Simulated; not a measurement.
Effect of the nuclear size on the radon ion Rn3+, [Hg] 6p3. Calculated with a radial shooting solver on a logarithmic mesh with Libxc functionals: Dirac Kohn-Sham, PBE, spin-unpolarised, spherical densities, finite nucleus; open shells fill j = l - 1/2 first; Fermi nuclear charge, rms radius 5.6915 fm. The rms radius is varied about that value; shifts are against it.

| rms radius (fm) | total energy shift (eV) | density at nucleus (e/bohr^3) | 1s1/2 shift (meV) | 2s1/2 shift (meV) | 5p1/2 shift (meV) | 6s1/2 shift (meV) | 6p1/2 shift (meV) | 6p3/2 shift (meV) | 7s1/2 (empty) shift (meV) |
|---|---|---|---|---|---|---|---|---|---|
| 5.0597 | -42.2 | 3.98e+06 | -16600 | -2630 | 0.182 | -5.76 | 0.427 | 0.805 | -1.33 |
| 5.2134 | -32.2 | 3.923e+06 | -12700 | -2010 | 0.138 | -4.39 | 0.325 | 0.614 | -1.02 |
| 5.6915 | 0 | 3.76e+06 | 0.000 | 0.000 | 0.000 | 0.000 | 0.000 | 0.000 | 0.000 |
| 6.0899 | 27.9 | 3.639e+06 | 11000 | 1740 | -0.115 | 3.81 | -0.282 | -0.532 | 0.880 |
| 6.6249 | 67.0 | 3.493e+06 | 26400 | 4170 | -0.269 | 9.12 | -0.674 | -1.28 | 2.11 |

Slopes of the eigenvalues against <r^2> in GHz/fm^2, as finite differences over the two radii next to the reference (eigenvalue slopes, not the field-shift constants of lines): 1s1/2 578000, 2s1/2 91500, 5p1/2 -6.17, 6s1/2 200, 6p1/2 -14.8, 6p3/2 -28.0, 7s1/2 (empty) 46.3.

Time and hardware: 5 timed runs behind this took 0.24 to 0.26 s of wall time each (median 0.24 s), on one thread (processor not recorded).
